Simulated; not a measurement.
The numbers below are computed, except where a source is named.
Spin polarisation of the 6d1 shell in the rutherfordium ion Rf+. Start: [Rn] 5f14 6d(up 0.5, down 0.5) 7s2; electrons of 6d are moved from spin down to spin up, other shells keep equal spins. Level of theory: scalar-relativistic Kohn-Sham, PBEsol, spin-polarised, spherical densities, finite nucleus; Fermi nuclear charge, rms radius of each element as measured or else 0.836 A^(1/3) + 0.57 fm (a radial shooting solver on a logarithmic mesh with Libxc functionals).

moment (Bohr magnetons),E - E(0) (eV),e(6d up) (eV),e(6d down) (eV),7s down minus up (eV),5f down minus up (eV),6p down minus up (eV)
0,0.000,-9.453,-9.453,0.000,0.000,0.000
0.25,-0.009,-9.527,-9.376,0.144,0.026,0.097
0.5,-0.038,-9.598,-9.295,0.288,0.051,0.194
0.75,-0.085,-9.665,-9.211,0.433,0.077,0.291
1,-0.151,-9.729,-9.123,0.578,0.102,0.389

At moment 1 the spin-polarisation energy is -0.151 eV and the 6d exchange splitting 0.606 eV, that is 0.606 eV per Bohr magneton; E = -I m^2/4 would give I = 0.604 eV.

Run times: 5 timed runs behind this took 0.41 to 0.42 s of wall time each (median 0.42 s), on one thread (processor not recorded).
